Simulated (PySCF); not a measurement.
Run record: EPR job, `C=N[Si]([SeH])[SiH2]N` [radical].

Method: UKS B3LYP, def2-TZVP with a decontracted core on Se, pcH-1 on C H N Si, non-relativistic, mean-field spin-orbit, GIAO (PySCF 2.14.0). Geometry: GFN2-xTB. The command runs a driver script over a list of jobs; the input below is this job's line of settings and its coordinates in Å.

Command:
```bash
OMP_NUM_THREADS=1 python probes_run.py task.json out
```

Input:
```
{"job": {"kind": "epr", "basis": "pcH-1"}, "charge": 0, "multiplicity": 2}
C     -2.433210    -0.420373     1.507247
N     -1.293898     0.057214     1.217514
Si    -0.598431     0.394292    -0.290581
Se    -2.035810    -0.398841    -2.002624
Si     1.586026    -0.349825    -0.271740
N      2.448678     1.125539    -0.077219
H     -2.739389    -0.486342     2.543560
H     -3.141162    -0.785914     0.758216
H     -1.312755     0.261744    -3.047162
H      1.859442    -1.393946     0.729525
H      2.007550    -0.867265    -1.575055
H      2.197978     1.752624     0.670416
H      3.450594     1.111580    -0.179825
```

Question: Estimate the output.

Answer: 
```
UKS, coarse grid
  cycle   1  E = -3132.33852218  |g| = 1.50e+00
  cycle   2  E = -3132.17993091  |g| = 8.96e-01
  cycle   3  E = -3132.25617859  |g| = 7.01e-01
  cycle   4  E = -3132.44668307  |g| = 1.39e-01
  cycle   5  E = -3132.45201378  |g| = 7.02e-02
  cycle   6  E = -3132.45426793  |g| = 1.30e-02
  cycle   7  E = -3132.45433459  |g| = 2.13e-03
  cycle   8  E = -3132.45433675  |g| = 1.12e-03
  cycle   9  E = -3132.45433643  |g| = 5.10e-04
UKS, final grid
  cycle   1  E = -3132.45433432  |g| = 6.82e-04
  cycle   2  E = -3132.45433381  |g| = 1.22e-03
  cycle   3  E = -3132.45433456  |g| = 1.54e-04
  cycle   4  E = -3132.45433457  |g| = 3.25e-05
  cycle   5  E = -3132.45433457  |g| = 1.64e-05
E = -3132.45433457 Eh   <S^2> = 0.7576 (exact 0.7500)
g shifts (ppm)      1          2          3
  rmc          -155       -155       -155
  gc             26         25         51
  oz_so       -2784        815      31696
  total       -2911        687      31595
hyperfine (MHz)  atom isotope    a_iso     a_fc   dipolar eigenvalues
    0   13C      24.78      24.94    -18.12    -16.89     35.01
    1   14N       3.01       3.06     -6.43      1.92      4.51
    2  29Si    -483.46    -482.58   -136.55     67.92     68.64
    3  77Se       0.25       3.08    -70.94    -62.90    133.84
    4  29Si     -55.20     -55.40    -18.61      8.87      9.74
    5   14N       1.72       1.73     -0.17     -0.11      0.27
    6    1H     -14.22     -14.21     -8.54     -0.75      9.29
    7    1H     -14.72     -14.74     -5.83     -1.57      7.40
    8    1H       3.16       2.97     -3.16     -0.76      3.92
    9    1H      31.72      31.74     -2.41     -0.14      2.56
   10    1H       2.37       2.37     -2.07     -0.93      3.00
   11    1H       0.16       0.16     -2.02     -1.58      3.60
   12    1H      -1.82      -1.81     -1.12     -0.55      1.67
```

rmc, gc and oz_so are the mass-correction, gauge-correction and orbital-Zeeman/spin–orbit parts of the g shift along its three principal axes; a_iso is the isotropic hyperfine coupling and a_fc its Fermi-contact part. The program numbers atoms from 0.

Question: How far is ⟨S²⟩ from the pure-spin value?

Answer: S = 0.5 gives S(S+1) = 0.75; the run has 0.7576, 0.0076 more.

Question: Get g_iso from the total shifts.

Answer: Their mean is 9790 ppm; added to g_e = 2.002319 it gives 2.01211.

Summary of the converged run: ⟨S²⟩ 0.758; g_iso 2.0121.

The structure is a single GFN2-xTB conformer in the gas phase; no vibrational or solvent corrections. Scalar relativity, which matters for contact couplings of copper and heavier atoms, is left out. Note that the optimisation stopped short of convergence; the values belong to its last geometry.

Question: Estimate the wall time. Hardware: one thread of an Intel Xeon Platinum 8259CL at 2.50 GHz, shared host. And the peak memory of the process?

Answer: About 3.5 min (density and orbital grids were written too), with 1.4 GiB resident at the peak, the Python interpreter and its libraries included.
Labels such as C1 count atoms from 1, the log's own numbers from 0.
